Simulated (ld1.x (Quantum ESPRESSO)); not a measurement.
**Ca (Z = 20): excitation energies, all-electron against RRKJ**

```json
{
  "Element": "Ca",
  "Generator": "ld1.x (Quantum ESPRESSO) 7.5",
  "Type": "norm-conserving RRKJ (Kleinman–Bylander form)",
  "Functional": "PBE",
  "Relativity": "scalar-relativistic",
  "Frozen core": "[Ne]",
  "Valence charge": "10",
  "Reference configuration": "3s2 3p6 3d0 4s1.5 4p0.5",
  "Partial waves": "3s (bound): rc 1.10 bohr; 3d (bound, empty): rc 1.50 bohr; 3p (bound): rc 1.65 bohr",
  "Local potential": "the p channel",
  "Core correction": "Bessel-smoothed model core inside 0.90 bohr",
  "rho0": "0.02"
}
```

Occupied shells without a wave of their own: 4p, 4s. They enter only through the test configuration that unscreens the potential, and ld1.x also counts them in the model core charge.

Energies are relative to the spin-unpolarised reference configuration 3s2 3p6 3d0 4s1.5 4p0.5; without spin polarisation the order of configurations can differ from experiment.

ld1.x takes every shell without a wave as core, so the model core holds the 4p, 4s electrons as well and exchange and correlation see them twice. This cancels in the reference configuration, but the file is broken for other ones, and its errors say nothing about a proper core correction.

```csv
valence configuration,charge,ΔE all-electron (eV),error AE − PS (meV)
3s2 3p6 3d0 4s2 4p0,0,-1.196,+4.9
3s2 3p6 3d0 4s1 4p0,+1,5.113,-181
3s2 3p6 3d0 4s0 4p0,+2,16.934,-753
3s1 3p6 3d0 4s2 4p0,+1,53.033,-33
3s2 3p6 3d0 4s1 4p1,0,1.225,-16
3s2 3p6 3d1 4s0 4p0,+1,6.492,-419
3s2 3p6 3d0.5 4s1.5 4p0,0,-0.144,-10.0
```

Time and hardware: the calculation behind this took 1.6 s of wall time on one thread (processor not recorded).
